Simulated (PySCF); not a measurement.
Here is a job for PySCF. It runs NH as a closed-shell singlet, which is an excited state (the ground state is a triplet) and one that a single determinant describes poorly.
```python
from pyscf import gto, scf, cc

mol = gto.Mole()
mol.atom = '''
    N    -0.000000   -0.000000   -0.127957
    H     0.000000    0.000000    0.895702
'''
mol.basis = '6-31g'
mol.charge = 0
mol.spin = 0
mol.verbose = 5
mol.build()

mf = scf.RHF(mol)
mf.kernel()

mycc = cc.CCSD(mf)
mycc.diis_space = 10
mycc.kernel()
et = mycc.ccsd_t()
print('E(CCSD(T)) = %.10f' % (mycc.e_tot + et))
```

Task: What SCF-reference HOMO-LUMO gap does CCSD(T)/6-31G in PySCF give?

Result: 13.16 eV

Task: Give the nuclear repulsion energy, which depends on the geometry alone and not on the method or basis.

Result: 3.6186 Eh

Task: What is the computed total energy (CCSD(T)/6-31G)?

Result: -54.9357 Eh

Task: Predict the T1 diagnostic from CCSD(T)/6-31G.

Result: 0.005

Task: What is the computed SCF-reference HOMO energy (CCSD(T)/6-31G)?

Result: -11.87 eV
